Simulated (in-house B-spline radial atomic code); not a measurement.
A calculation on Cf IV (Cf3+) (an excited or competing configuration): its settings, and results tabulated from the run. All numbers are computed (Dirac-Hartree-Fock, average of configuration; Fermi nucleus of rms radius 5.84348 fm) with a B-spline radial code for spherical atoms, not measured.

Command:
```bash
python run_scf.py task.json out
```
Settings (nuclear radius in fm, mass in u):
```
Z                98
configuration    [Xe] 4f14 5d10 5f9 6s2 6p5 6d1
hamiltonian      dirac
method           hf
spin_polarised   False
nucleus          fermi
rms_radius       5.84348
atomic_mass      251.07959
speed_of_light   137.035999084
```

Output (hartree, bohr):
```
 radial grid: 77 intervals, B-splines of order 8, outer radius 51.8919 bohr

 iter        energy (Eh)    residual
    1      -33028.685920    2.28e+00
    2      -33046.269409    6.88e-01
    3      -33055.999744    1.76e-01
    4      -33056.771803    6.20e-02
    5      -33056.860325    2.07e-02
    6      -33056.871577    7.48e-03
    7      -33056.872568    1.59e-03
    8      -33056.872692    5.29e-04
    9      -33056.872699    3.00e-05
   10      -33056.872699    2.34e-06
   11      -33056.872699    4.63e-08

 total energy                    -33056.87270
 kinetic                           41928.5451
 electron-nucleus                 -86577.0772
 electron-electron                 11591.6594

 first-order corrections (not in the total)
   Gaunt                            53.0504
   retardation                      -5.5492
   frequency dependence             -1.3674
   self-energy                      44.8615
   Uehling                         -12.3888
   Wichmann-Kroll                    0.7057
   recoil                            0.0397

 orbital      occ     eigenvalue          <r>       <r^2>       <1/r>       <r^4>       r_max    small
 1s1/2      2.000     -4998.2230    0.0124004 0.000218053     137.732 1.39171e-07    0.007214  1.48e-01
 2s1/2      2.000      -965.0104    0.0511463  0.00317496     35.3553 1.82383e-05     0.04396  3.53e-02
 2p1/2      2.000      -931.7837    0.0410647  0.00215822     35.3193 1.02497e-05     0.03081  3.55e-02
 2p3/2      4.000      -738.0655    0.0521103  0.00331313     24.5175 2.16529e-05     0.04051  2.92e-02
 3s1/2      2.000      -252.6919     0.133494   0.0205708     12.7711  0.00064597      0.1245  1.22e-02
 3p1/2      2.000      -237.5194     0.125021    0.018379      12.675  0.00054276      0.1148  1.22e-02
 3p3/2      4.000      -191.7299     0.144724   0.0243918     9.81917 0.000934563      0.1339  1.04e-02
 3d3/2      4.000      -168.2070     0.124509   0.0182039     9.70193 0.000584962      0.1026  1.02e-02
 3d5/2      6.000      -159.3373     0.130222   0.0197859     9.16471 0.000679928      0.1075  9.78e-03
 4s1/2      2.000       -69.3566      0.28853   0.0941076     5.46682    0.012661      0.2763  4.53e-03
 4p1/2      2.000       -62.3310     0.285964   0.0931993     5.35711   0.0127029      0.2719  4.43e-03
 4p3/2      4.000       -49.8714     0.322762    0.118387       4.407   0.0203732      0.3074  3.77e-03
 4d3/2      4.000       -38.7821     0.317313    0.115988     4.22582   0.0206167      0.2945  3.54e-03
 4d5/2      6.000       -36.5325     0.328153    0.123811      4.0372   0.0234054      0.3047  3.38e-03
 5s1/2      2.000       -17.3246     0.593997    0.394285     2.43969    0.217243      0.5666  1.50e-03
 5p1/2      2.000       -14.3854     0.614142     0.42351      2.3272    0.255651      0.5796  1.40e-03
 5p3/2      4.000       -11.2457      0.69112    0.536087     1.97552    0.410837        0.65  1.16e-03
 4f5/2      6.000       -21.9099     0.312582    0.113631     3.78032   0.0224809      0.2559  3.01e-03
 4f7/2      8.000       -21.3013     0.317792    0.117293     3.70974    0.023871      0.2603  2.94e-03
 5d3/2      4.000        -6.8419     0.759635    0.655165     1.75783    0.647238      0.6913  9.54e-04
 5d5/2      6.000        -6.3615     0.786935    0.702877      1.6832    0.745864      0.7145  8.96e-04
 5f5/2      3.857        -1.6187      1.08304     1.40185     1.21186     3.76816      0.8543  4.97e-04
 5f7/2      5.143        -1.5543      1.11098     1.47795     1.18064     4.22419      0.8709  4.75e-04
 6s1/2      2.000        -3.5763      1.30277     1.89651     1.03102     5.16292       1.194  3.73e-04
 6p1/2      1.667        -2.6345      1.42629     2.28314    0.933301     7.64234       1.286  3.14e-04
 6p3/2      3.333        -2.0715       1.6491     3.04947    0.783102     13.6542       1.476  2.33e-04
 6d3/2      0.400        -1.0621      2.29166     5.96701    0.550718     55.7073       1.942  1.14e-04
 6d5/2      0.600        -1.0328      2.37938     6.41596    0.526882     63.7956       2.028  1.04e-04
```

Run time, properties included: 3.6 s on 1 thread of Arm Neoverse N1, on a shared host.

For the Dirac Hamiltonian the kinetic term is c α·p + (β - 1)c².
